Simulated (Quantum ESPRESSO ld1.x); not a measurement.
Q: Cm V, 92 electrons, occupied as [Rn] 5f6. All-electron calculation, Dirac Kohn-Sham, BP86, spin-unpolarised, spherical densities, point nucleus; open shells fill j = l - 1/2 first. Program: ld1.x of Quantum ESPRESSO 7.5. Some entries of the table are withheld. Estimate them.

| orbital | occ. | eigenvalue (hartree) | <r^2> (bohr^2) | <r> (bohr) |
|---|---|---|---|---|
| 1s1/2 | 2 | -4729.47 | 0.0002309 | 0.01278 |
| 2s1/2 | 2 | -899.054 | 0.003379 | 0.05281 |
| 2p1/2 | 2 | -867.812 | 0.002308 | 0.04253 |
| 2p3/2 | 4 | -693.397 | 0.003469 | 0.05333 |
| 3s1/2 | 2 | -231.229 | 0.02191 | 0.1378 |
| 3p1/2 | 2 | -217.088 | 0.01960 | 0.1292 |
| 3p3/2 | 4 | -176.447 | 0.02568 | 0.1486 |
| 3d3/2 | 4 | -154.565 | 0.01916 | 0.1278 |
| 3d5/2 | 6 | -146.536 | 0.02076 | 0.1334 |
| 4s1/2 | 2 | -61.5699 | 0.1007 | 0.2984 |
| 4p1/2 | 2 | -55.1310 | (1) | 0.2961 |
| 4p3/2 | 4 | -44.3074 | (2) | 0.3337 |
| 4d3/2 | 4 | -34.2174 | (3) | 0.3287 |
| 4d5/2 | 6 | -32.2593 | (4) | 0.3397 |
| 4f5/2 | 6 | -18.9786 | 0.1232 | 0.3250 |
| 4f7/2 | 8 | -18.4499 | 0.1271 | 0.3303 |
| 5s1/2 | 2 | -15.1707 | (5) | 0.6133 |
| 5p1/2 | 2 | -12.5932 | (6) | 0.6348 |
| 5p3/2 | 4 | -9.89398 | (7) | 0.7141 |
| 5d3/2 | 4 | -6.14010 | 0.7044 | 0.7878 |
| 5d5/2 | 6 | -5.73607 | 0.7538 | 0.8150 |
| 6s1/2 | 2 | -3.46591 | 1.957 | 1.325 |
| 6p1/2 | 2 | -2.68125 | 2.374 | 1.457 |
| 6p3/2 | 4 | -2.20213 | 3.089 | 1.664 |
| 5f5/2 | 6 | -1.70420 | 1.548 | 1.141 |
| 5f7/2 | 0 | -1.64839 | 1.621 | 1.166 |

A: 
(1) 4p1/2 <r^2> (bohr^2): 0.09995
(2) 4p3/2 <r^2> (bohr^2): 0.1265
(3) 4d3/2 <r^2> (bohr^2): 0.1245
(4) 4d5/2 <r^2> (bohr^2): 0.1327
(5) 5s1/2 <r^2> (bohr^2): 0.4206
(6) 5p1/2 <r^2> (bohr^2): 0.4526
(7) 5p3/2 <r^2> (bohr^2): 0.5724

The calculation behind this took 0.98 s (wall time) on one thread of Intel Xeon at 2.6 GHz. The host was shared, so the time is rough.
